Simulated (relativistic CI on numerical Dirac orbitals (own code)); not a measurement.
Calculated at this level of theory: Dirac-Coulomb-Breit CI, separate exchange-only KLI orbitals for each configuration, QED by a radiative potential, unscaled Slater integrals (own radial code, finite nucleus).

Configuration list (outside the closed core [Ne]): 3s², 3s3p, 3p², 3s3d, 3d², 3p3d, 3p4s, 3d4s, 3s4s, 3s4p, 3s4d, 3s4f, 3s5s, 3s5p, 4s², 3s5d, 3s5f, 3s5g, 3s6s, 3s6p, 3s6d. Levels of other configurations are missing.

At this charge energies of transitions that change n are usually good to better than 1 %, and those within a shell (Δn = 0) to a few per cent.

Outline of the computed level scheme of Ac LXXVIII. Lowest level of each configuration: 3s² ¹S0 at 0.00 eV; 3s3p ³P°0 at 190.60 eV; 3p² ³P0 at 452.34 eV; 3s3d ³D1 at 1364.23 eV; 3p3d ³F°2 at 1568.21 eV; 3d² ³F2 at 2746.63 eV; 3s4s ³S1 at 5074.20 eV; 3s4p ³P°0 at 5172.86 eV; 3p4s ³P°0 at 5299.28 eV.

Some strong electric-dipole decays among the lowest 43 levels: 3s4s ¹S0 → 3s3p ¹P°1 (1.3e+14 s⁻¹); 3p4s ³P°0 → 3p² ³P1 (1.3e+14 s⁻¹); 3s4s ³S1 → 3s3p ³P°2 (1.1e+14 s⁻¹); 3s4p ³P°1 → 3s² ¹S0 (1.0e+14 s⁻¹); 3s4p ¹P°1 → 3s² ¹S0 (8.9e+13 s⁻¹); 3p4s ³P°1 → 3p² ¹D2 (7.9e+13 s⁻¹); 3s4s ¹S0 → 3s3p ³P°1 (3.4e+13 s⁻¹); 3s4s ³S1 → 3s3p ³P°1 (2.9e+13 s⁻¹).

LS names give the leading component of a level, which can be under half, so a name can repeat, a term be missing and a line seem to break the LS rules.

Cost: the calculation behind this needed 1.3 s on one thread (processor not recorded).
